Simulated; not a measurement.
Results of a calculation; reference values are marked as such.
All-electron atom: Rg in [Rn] 5f14 6d10 7s1 (a chosen configuration; the ground configuration is not known). Code: a radial shooting solver on a logarithmic mesh with Libxc functionals. Model: scalar-relativistic Kohn-Sham, LDA (Slater exchange, VWN5 correlation), spin-polarised, spherical densities, finite nucleus; open shells are filled with parallel spins first (spin-orbit coupling, left out, can overturn this in heavy ions); Fermi nuclear charge, rms radius 6.05 fm (estimated from 0.836 A^(1/3) + 0.57 fm); hard spherical wall at 3.5 bohr.

Radial electron density D(r) = 4 pi r^2 rho(r):

```
   r/bohr * D(r) (the largest magnitude, 232, reaches the edge; | marks zero)
 0.001882 |                         *
 0.002491 |                               *
 0.003322 |                                    *
 0.004395 |                                        *
 0.005862 |                                        *
 0.007756 |                                      *
  0.01035 |                                   *
  0.01369 |                                  *
  0.01826 |                                        *
  0.02416 |                                                 *
  0.03222 |                                                      *
  0.04263 |                                                *
  0.05686 |                                          *
  0.07523 |                                                 *
   0.1003 |                                                     *
   0.1328 |                                        *
   0.1771 |                                      *
   0.2362 |                                        *
   0.3125 |                        *
   0.4168 |                *
   0.5514 |                *
   0.7355 |          *
   0.9731 |     *
    1.298 |   *
    1.717 | *
     2.29 |*
    3.031 *
```

D(r) has 5 maxima, at r = 0.00541, 0.0315, 0.0919, 0.216, 0.497 bohr, and minima at 0.0124, 0.0560, 0.157, 0.413 bohr, inside which lie 1.78, 10.50, 30.34, 62.89 electrons.

Timing: the calculation behind this needed 0.33 s on one thread (processor not recorded).
